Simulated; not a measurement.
Spin polarisation of the 5f13 shell in the mendelevium ion Md+. Start: [Rn] 5f(up 6.5, down 6.5) 7s(up 0.5, down 0.5); electrons of 5f are moved from spin down to spin up, other shells keep equal spins. Method: non-relativistic Kohn-Sham, PBE, spin-polarised, spherical densities, point nucleus; computed with a radial shooting solver on a logarithmic mesh with Libxc functionals.

| moment (Bohr magnetons) | E - E(0) (eV) | e(5f up) (eV) | e(5f down) (eV) | 7s down minus up (eV) | 6p down minus up (eV) | 6s down minus up (eV) |
|---|---|---|---|---|---|---|
| 0 | 0.000 | -20.865 | -20.865 | 0.000 | 0.000 | 0.000 |
| 0.25 | -0.010 | -20.942 | -20.787 | 0.007 | 0.067 | 0.088 |
| 0.5 | -0.039 | -21.017 | -20.709 | 0.014 | 0.133 | 0.175 |
| 0.75 | -0.087 | -21.092 | -20.629 | 0.021 | 0.200 | 0.263 |
| 1 | -0.154 | -21.166 | -20.549 | 0.028 | 0.266 | 0.350 |

At moment 1 the spin-polarisation energy is -0.154 eV and the 5f exchange splitting 0.617 eV, that is 0.617 eV per Bohr magneton; E = -I m^2/4 would give I = 0.617 eV.

Run times: 5 timed runs behind this took 0.22 to 0.23 s of wall time each (median 0.23 s), on one thread (processor not recorded).
